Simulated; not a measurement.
`F[Si](Cl)(Cl)[O][GeH3]` + `CC(=O)C#N` → `N#C[Si](F)(Cl)Cl` + `CC(=O)[O][GeH3]` at 400 K and 1 bar (formal exchange of groups at the Si–O bond).

Program: an electronic-structure code. Geometries: PBE0-D4/def2-TZVP. ΔE: electronic, gas phase. CBS: MP2 limit from def2 TZ/QZ plus the TZ coupled-cluster correction, frozen cores. This one scheme is used for every species. For Ge outer-core shells are correlated without core-valence functions, which leaves a few kJ/mol of doubt a bond. Scalar relativity is left out up to krypton. One conformer a species, not always the lowest.

| species | CCSD(T)/CBS energy (Eh) | H − E (kJ/mol) | S (J/(mol·K)) |
| --- | --- | --- | --- |
| `F[Si](Cl)(Cl)[O][GeH3]` | -3461.76595 | 132.9 | 464.1 |
| `CC(=O)C#N` | -245.79789 | 169.1 | 331.2 |
| `N#C[Si](F)(Cl)Cl` | -1401.34551 | 72.2 | 386.7 |
| `CC(=O)[O][GeH3]` | -2306.19992 | 230.7 | 384.7 |

H − E and S are ideal-gas, rigid-rotor, harmonic terms from PBE0-D4/def2-TZVP, for one conformer and one mirror image of each species. 1 Eh = 2625.50 kJ/mol, R = 8.31446 J/(mol·K).

Problem. By hand: ΔE, ΔH, ΔS and ΔG.

Solution. ΔE = (-1401.34551) + (-2306.19992) − (-3461.76595) − (-245.79789) = 0.01841 Eh = 48.3 kJ/mol. Δ(H − E) = 72.2 + 230.7 − 132.9 − 169.1 = 0.9, so ΔH = 49.2 kJ/mol. ΔS = 386.7 + 384.7 − 464.1 − 331.2 = -23.9 J/(mol·K). ΔG = 49.2 − 400 × (-23.9)/1000 = 58.8 kJ/mol.

Problem. By hand: the equilibrium constant, and the temperature at which ΔG would vanish if ΔH and ΔS stayed fixed.

Solution. log₁₀ K = −ΔG/(RT ln 10) = -7.7. ΔH and −TΔS have one sign here, so there is no such temperature.

ΔH outweighs TΔS. A doubt of 5 kJ/mol in ΔE shifts log₁₀ K by 0.7 here. Other conformers and mirror images would add mixing entropy, several J/(mol·K) or more a flexible species. Modes under 60 cm⁻¹, often nearly free rotors, make the harmonic entropy too high. These are equilibria of isolated gas molecules and say nothing of rates. Largest T1 diagnostic: 0.015 (customary marks: 0.02 for closed shells, 0.045 for open ones).

Wall times of runs on species here (6 to 11 atoms): PBE0-D4/def2-TZVP relaxation (4 runs), 15 s to 4 min each on 2 to 4 threads, plus one NVIDIA H100 GPU for 2 of the runs; PBE0-D4/def2-TZVP vibrational analysis (4 runs), 34 s to 3.2 min each on 2 to 4 threads, plus one NVIDIA H100 GPU for 2 of the runs. They ran on AMD EPYC 7R13 or Arm Neoverse V1 (where recorded). Some hosts and some GPUs were shared, so the times are rough. The program was a development build.
